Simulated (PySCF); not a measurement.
# Computed properties of Al(H)2(Me)(SH2) (CH7AlS), SMILES S.[CH3][AlH2] (of its parts, which are bonded in the computed structure), neutral, multiplicity 1

Al(H)2(Me)(SH2) (CH₇AlS), SMILES S.[CH3][AlH2] (of its parts, which are bonded in the computed structure), neutral, multiplicity 1. Geometry: B3LYP-D3(BJ)/def2-SVP. The values are those of a single conformer. All values are computed for the isolated molecule unless a solvent is named; none is compared with measurement here.

**Structure.** The optimised structure has Cs symmetry. All 24 harmonic modes at B3LYP-D3(BJ)/def2-SVP (PySCF) are real, so it is a minimum.

**Vibrations.** The strongest infrared lines (harmonic, unscaled, degenerate partners summed) lie at 723 cm⁻¹ (376 km/mol, H 80 %, C 11 %, Al 9 %), 1880 cm⁻¹ (295 km/mol, H 95 %), 786 cm⁻¹ (252 km/mol, H 92 %). The softest mode is at 92 cm⁻¹ and the zero-point energy is 41.8 kcal/mol.

**Electronic structure.** CAM-B3LYP/def2-TZVPD (PySCF) places the frontier levels at -8.90 and -0.06 eV, a gap of 8.84 eV, and gives a dipole moment of 3.41 D and a mean polarisability of 69.1 bohr³.

**Excitations.** TDDFT-CAM-B3LYP/def2-SVPD (PySCF) has S1 at 6.37 eV (195 nm, f = 0.004, weak); the most intense of the 10 singlets computed lies at 7.74 eV (f = 0.22). T1 (TDA) is at 6.10 eV. No vertical singlet excitation falls in the visible range (under 3.1 eV).

**NMR.** GIAO shifts at HF/pcSseg-1 (PySCF) (non-relativistic, atoms alike by connectivity averaged): ¹³C at -5.6 ppm against TMS; ¹H from -0.2 to 4.3 ppm against TMS.
